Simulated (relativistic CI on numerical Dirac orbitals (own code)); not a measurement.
# Electric-dipole transitions in Sg49+

Computed by Dirac-Coulomb-Breit CI, KLI orbitals optimised for each configuration, QED by a radiative potential, unscaled Slater integrals (own radial code, finite nucleus).

Configuration list (outside the closed core [Ar] 3d10): 4s²4p⁶4d¹⁰4f¹¹, 4s²4p⁶4d⁹4f¹², 4s²4p⁶4d¹⁰4f¹⁰5s, 4s²4p⁶4d⁸4f¹³, 4s²4p⁶4d¹⁰4f⁹5s², 4s²4p⁵4d¹⁰4f¹², 4s²4p⁶4d¹⁰4f¹⁰5p, 4s²4p⁶4d¹⁰4f⁹5s5p, 4s²4p⁶4d⁹4f¹¹5s, 4s²4p⁶4d¹⁰4f¹⁰5d, 4s²4p⁴4d¹⁰4f¹³, 4s²4p⁶4d⁹4f¹⁰5s², 4s²4p⁶4d¹⁰4f⁹5p², 4s4p⁶4d¹⁰4f¹², 4s²4p⁵4d⁹4f¹³, 4s²4p⁶4d¹⁰4f¹⁰6s, 4p⁶4d¹⁰4f¹³, 4s4p⁶4d⁹4f¹³, 4s4p⁵4d¹⁰4f¹³, 4s4p⁶4d¹⁰4f¹¹5s, 4p⁶4d¹⁰4f¹²5s, 4p⁶4d¹⁰4f¹²5p. Levels of other configurations are missing.

| λ vac (Å) | Lower | Upper | A (s⁻¹) | E lower (eV) | E upper (eV) |
| --- | --- | --- | --- | --- | --- |
| 24.350 | 4s²4p⁶4d¹⁰4f¹¹ ⁴I°15/2 [1] | 4s²4p⁶4d⁹4f¹² ²I13/2 [266] | 4.22e+11 | 0.000 | 509.166 |
| 25.581 | 4s²4p⁶4d¹⁰4f¹¹ ⁴I°15/2 [1] | 4s²4p⁶4d⁹4f¹² ⁴H13/2 [194] | 2.94e+12 | 0.000 | 484.682 |
| 25.598 | 4s²4p⁶4d¹⁰4f¹¹ ⁴I°15/2 [1] | 4s²4p⁶4d⁹4f¹² ⁴H13/2 [193] | 3.82e+12 | 0.000 | 484.344 |
| 25.659 | 4s²4p⁶4d¹⁰4f¹¹ ²H°11/2 [3] | 4s²4p⁶4d⁹4f¹² ²G9/2 [215] | 3.51e+12 | 7.761 | 490.962 |
| 25.671 | 4s²4p⁶4d¹⁰4f¹¹ ²H°11/2 [3] | 4s²4p⁶4d¹⁰4f¹⁰5s ⁴F9/2 [214] | 1.59e+12 | 7.761 | 490.727 |
| 25.694 | 4s²4p⁶4d¹⁰4f¹¹ ⁴I°13/2 [7] | 4s²4p⁶4d⁹4f¹² ²I13/2 [266] | 9.12e+11 | 26.627 | 509.166 |
| 25.858 | 4s²4p⁶4d¹⁰4f¹¹ ²H°9/2 [8] | 4s²4p⁶4d⁹4f¹² ²G7/2 [272] | 2.54e+12 | 31.805 | 511.287 |
| 25.957 | 4s²4p⁶4d¹⁰4f¹¹ ⁴G°11/2 [9] | 4s²4p⁶4d⁹4f¹² ⁴F9/2 [271] | 3.79e+12 | 33.245 | 510.901 |
| 25.958 | 4s²4p⁶4d¹⁰4f¹¹ ⁴I°13/2 [7] | 4s²4p⁶4d⁹4f¹² ⁴H11/2 [256] | 3.62e+12 | 26.627 | 504.252 |
| 25.962 | 4s²4p⁶4d¹⁰4f¹¹ ⁴G°9/2 [13] | 4s²4p⁶4d⁹4f¹² ⁴F7/2 [281] | 3.62e+12 | 37.202 | 514.765 |
| 25.976 | 4s²4p⁶4d¹⁰4f¹¹ ²F°7/2 [6] | 4s²4p⁶4d⁹4f¹² ²D5/2 [227] | 4.37e+12 | 19.755 | 497.059 |
| 25.981 | 4s²4p⁶4d¹⁰4f¹¹ ²G°9/2 [2] | 4s²4p⁶4d⁹4f¹² ²F7/2 [190] | 4.80e+12 | 5.414 | 482.620 |
| 26.006 | 4s²4p⁶4d¹⁰4f¹¹ ²K°15/2 [12] | 4s²4p⁶4d⁹4f¹² ²K15/2 [273] | 8.60e+11 | 34.674 | 511.427 |
| 26.045 | 4s²4p⁶4d¹⁰4f¹¹ ⁴F°7/2 [10] | 4s²4p⁶4d⁹4f¹² ⁴F5/2 [269] | 2.63e+12 | 33.740 | 509.781 |
| 26.050 | 4s²4p⁶4d¹⁰4f¹¹ ²I°11/2 [17] | 4s²4p⁶4d⁹4f¹² ²H9/2 [284] | 2.12e+12 | 41.516 | 517.462 |
| 26.090 | 4s²4p⁶4d¹⁰4f¹¹ ⁴D°7/2 [20] | 4s²4p⁶4d⁹4f¹² ⁴P5/2 [286] | 4.96e+12 | 43.307 | 518.533 |
| 26.116 | 4s²4p⁶4d¹⁰4f¹¹ ²D°5/2 [5] | 4s²4p⁶4d⁹4f¹² ²P3/2 [213] | 3.56e+12 | 15.925 | 490.669 |
| 26.130 | 4s²4p⁶4d¹⁰4f¹¹ ²K°15/2 [12] | 4s²4p⁶4d⁹4f¹² ²I13/2 [266] | 3.44e+12 | 34.674 | 509.166 |
| 26.132 | 4s²4p⁶4d¹⁰4f¹¹ ²H°9/2 [8] | 4s²4p⁶4d⁹4f¹² ²H9/2 [261] | 8.43e+11 | 31.805 | 506.254 |
| 26.142 | 4s²4p⁶4d¹⁰4f¹¹ ²D°5/2 [14] | 4s²4p⁶4d⁹4f¹² ²P3/2 [275] | 3.25e+12 | 38.043 | 512.311 |
| 26.230 | 4s²4p⁶4d¹⁰4f¹¹ ²D°5/2 [5] | 4s²4p⁶4d⁹4f¹² ²F7/2 [206] | 7.42e+11 | 15.925 | 488.605 |
| 26.233 | 4s²4p⁶4d¹⁰4f¹¹ ²I°13/2 [16] | 4s²4p⁶4d⁹4f¹² ²I11/2 [277] | 2.07e+12 | 40.547 | 513.166 |
| 26.287 | 4s²4p⁶4d¹⁰4f¹¹ ²I°11/2 [17] | 4s²4p⁶4d⁹4f¹² ²I11/2 [277] | 1.00e+12 | 41.516 | 513.166 |
| 26.323 | 4s²4p⁶4d¹⁰4f¹¹ ⁴G°11/2 [9] | 4s²4p⁶4d⁹4f¹² ⁴H11/2 [256] | 9.43e+11 | 33.245 | 504.252 |
| 26.358 | 4s²4p⁶4d¹⁰4f¹¹ ²G°9/2 [2] | 4s²4p⁶4d⁹4f¹² ²G9/2 [170] | 3.62e+12 | 5.414 | 475.794 |
| 26.443 | 4s²4p⁶4d¹⁰4f¹¹ ²L°17/2 [18] | 4s²4p⁶4d⁹4f¹² ²K15/2 [273] | 2.68e+12 | 42.546 | 511.427 |
| 26.444 | 4s²4p⁶4d¹⁰4f¹¹ ²F°7/2 [6] | 4s²4p⁶4d⁹4f¹² ²F7/2 [206] | 2.54e+12 | 19.755 | 488.605 |
| 26.509 | 4s²4p⁶4d¹⁰4f¹¹ ⁴I°11/2 [24] | 4s²4p⁶4d⁹4f¹² ²G9/2 [300] | 1.82e+12 | 56.214 | 523.923 |
| 26.597 | 4s²4p⁶4d¹⁰4f¹¹ ²P°3/2 [4] | 4s²4p⁶4d⁹4f¹² ²P3/2 [168] | 2.46e+12 | 8.932 | 475.091 |
| 26.758 | 4s²4p⁶4d¹⁰4f¹¹ ²H°11/2 [3] | 4s²4p⁶4d⁹4f¹² ²H11/2 [149] | 2.96e+12 | 7.761 | 471.123 |
| 26.761 | 4s²4p⁶4d¹⁰4f¹¹ ⁴S°3/2 [11] | 4s²4p⁶4d⁹4f¹² ⁴P3/2 [228] | 2.07e+12 | 34.628 | 497.930 |
| 26.790 | 4s²4p⁶4d¹⁰4f¹¹ ²P°3/2 [4] | 4s²4p⁶4d⁹4f¹² ²P1/2 [153] | 2.44e+12 | 8.932 | 471.735 |
| 26.810 | 4s²4p⁶4d¹⁰4f¹¹ ²K°13/2 [29] | 4s²4p⁶4d⁹4f¹² ²H11/2 [308] | 1.42e+12 | 65.089 | 527.537 |
| 26.833 | 4s²4p⁶4d¹⁰4f¹¹ ⁴I°15/2 [1] | 4s²4p⁶4d⁹4f¹² ⁴I15/2 [117] | 2.46e+12 | 0.000 | 462.065 |
| 26.880 | 4s²4p⁶4d¹⁰4f¹¹ ²L°17/2 [18] | 4s²4p⁶4d⁹4f¹² ²L17/2 [254] | 9.88e+11 | 42.546 | 503.798 |
| 26.931 | 4s²4p⁶4d¹⁰4f¹¹ ²L°15/2 [31] | 4s²4p⁶4d⁹4f¹² ⁴K13/2 [313] | 1.43e+12 | 69.060 | 529.446 |
| 27.011 | 4s²4p⁶4d¹⁰4f¹¹ ⁴F°7/2 [10] | 4s²4p⁶4d⁹4f¹² ²F7/2 [218] | 1.04e+12 | 33.740 | 492.761 |
| 27.052 | 4s²4p⁶4d¹⁰4f¹¹ ²I°13/2 [16] | 4s²4p⁶4d⁹4f¹² ²I13/2 [232] | 1.86e+12 | 40.547 | 498.864 |
| 27.087 | 4s²4p⁶4d¹⁰4f¹¹ ⁴I°13/2 [7] | 4s²4p⁶4d⁹4f¹² ⁴H13/2 [193] | 4.48e+11 | 26.627 | 484.344 |
| 27.089 | 4s²4p⁶4d¹⁰4f¹¹ ²H°9/2 [22] | 4s²4p⁶4d⁹4f¹² ²H9/2 [261] | 1.31e+12 | 48.570 | 506.254 |
| 27.192 | 4s²4p⁶4d¹⁰4f¹¹ ²H°9/2 [8] | 4s²4p⁶4d⁹4f¹² ⁴G9/2 [204] | 1.05e+12 | 31.805 | 487.756 |
| 27.433 | 4s²4p⁶4d¹⁰4f¹¹ ²P°3/2 [4] | 4s²4p⁶4d⁹4f¹² ²D5/2 [115] | 1.33e+12 | 8.932 | 460.889 |
| 27.477 | 4s²4p⁶4d¹⁰4f¹¹ ²K°15/2 [12] | 4s²4p⁶4d⁹4f¹² ⁴K15/2 [198] | 5.25e+11 | 34.674 | 485.905 |
| 27.534 | 4s²4p⁶4d¹⁰4f¹¹ ²D°5/2 [5] | 4s²4p⁶4d⁹4f¹² ²F7/2 [126] | 1.02e+12 | 15.925 | 466.215 |
| 27.670 | 4s²4p⁶4d¹⁰4f¹¹ ²G°9/2 [2] | 4s²4p⁶4d⁹4f¹² ⁴G11/2 [102] | 5.89e+11 | 5.414 | 453.497 |

Terms are leading LS components. Brackets give the number of a level in order of energy, since labels repeat. The list gives strong lines, with weight on those to low levels, without lines whose two gauges differ by over a factor of 2.5, among the lowest 400 of 9886 levels, so that lines to higher ones, which can be the strongest, are missing. Levels whose partners in the same complex of configurations lie outside the list can be far off, and so can their lines. Rates are taken at the computed energies, electric ones in the length gauge.

At this charge energies of transitions that change n are usually good to better than 1 %, and those within a shell (Δn = 0) to a few per cent.

LS names give the leading component of a level, which can be under half, so a name can repeat, a term be missing and a line seem to break the LS rules.

Run time: the run behind this took 17 s of wall time on one thread (processor not recorded).
